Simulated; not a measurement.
Species: the arsenic ion As+. Configuration: [Ar] 3d10 4s2 4p1.5 4f0.5 (fractional occupations, a model configuration). All-electron calculation, scalar-relativistic Kohn-Sham, HCTH/407, spin-unpolarised, spherical densities, point nucleus. Program: a radial shooting solver on a logarithmic mesh with Libxc functionals.

Normalised radial functions P(r) = r R(r), r in bohr:

r,2p,3p,4p
0.002441,0.0071,0.0028,0.0008
0.002864,0.0096,0.0038,0.0010
0.003361,0.0128,0.0051,0.0014
0.003944,0.0172,0.0068,0.0018
0.004592,0.0228,0.0090,0.0024
0.005388,0.0306,0.0121,0.0033
0.006323,0.0410,0.0162,0.0044
0.007421,0.0548,0.0216,0.0059
0.008639,0.0721,0.0284,0.0077
0.01014,0.0960,0.0379,0.0103
0.0119,0.1274,0.0502,0.0136
0.01396,0.1683,0.0663,0.0180
0.01625,0.2183,0.0859,0.0233
0.01907,0.2854,0.1122,0.0304
0.02238,0.3703,0.1454,0.0394
0.02627,0.4765,0.1867,0.0506
0.03058,0.5998,0.2344,0.0635
0.03588,0.7556,0.2942,0.0796
0.04211,0.9389,0.3635,0.0983
0.04941,1.1482,0.4410,0.1191
0.05799,1.3785,0.5234,0.1412
0.06751,1.6077,0.6009,0.1618
0.07922,1.8454,0.6731,0.1808
0.09297,2.0587,0.7237,0.1935
0.1091,2.2221,0.7375,0.1958
0.127,2.3069,0.7015,0.1842
0.149,2.2998,0.5970,0.1533
0.1749,2.1808,0.4145,0.1008
0.2053,1.9522,0.1538,0.0271
0.2389,1.6530,-0.1533,-0.0581
0.2804,1.2892,-0.5101,-0.1541
0.3291,0.9227,-0.8578,-0.2420
0.3862,0.5985,-1.1458,-0.3042
0.4496,0.3574,-1.3223,-0.3241
0.5276,0.1831,-1.3795,-0.2922
0.6191,0.0810,-1.3043,-0.2031
0.7265,0.0302,-1.1232,-0.0634
0.8458,0.0099,-0.8936,0.1021
0.9925,0.0025,-0.6387,0.2898
1.165,0.0005,-0.4113,0.4674
1.367,0.0001,-0.2366,0.6125
1.604,0.0000,-0.1201,0.7062
1.867,0.0000,-0.0552,0.7350
2.191,0.0000,-0.0207,0.6983
2.572,0.0000,-0.0064,0.6024
3.018,0.0000,-0.0016,0.4741
3.513,0.0000,-0.0003,0.3492
4.123,0.0000,0.0000,0.2306
4.838,0.0000,0.0000,0.1361
5.677,0.0000,0.0000,0.0687
6.609,0.0000,0.0000,0.0301
7.756,0.0000,0.0000,0.0106
9.102,0.0000,0.0000,0.0030
10.68,0.0000,0.0000,0.0006
12.43,0.0000,0.0000,0.0001
14.59,0.0000,0.0000,0.0000
17.12,0.0000,0.0000,0.0000
20.1,0.0000,0.0000,0.0000
23.39,0.0000,0.0000,0.0000
27.45,0.0000,0.0000,0.0000
32.22,0.0000,0.0000,0.0000

2p: eigenvalue -1321.1 eV, 0 radial nodes, <r> = 0.177 bohr, 90 % of the charge inside 0.289 bohr. 3p: eigenvalue -148.91 eV, 1 radial node at r = 0.222 bohr, <r> = 0.616 bohr, 90 % of the charge inside 0.944 bohr. 4p: eigenvalue -16.450 eV, 2 radial nodes at r = 0.216, 0.772 bohr, <r> = 2.24 bohr, 90 % of the charge inside 3.40 bohr.

Time and hardware: the run behind this took 0.17 s on one thread (processor not recorded).
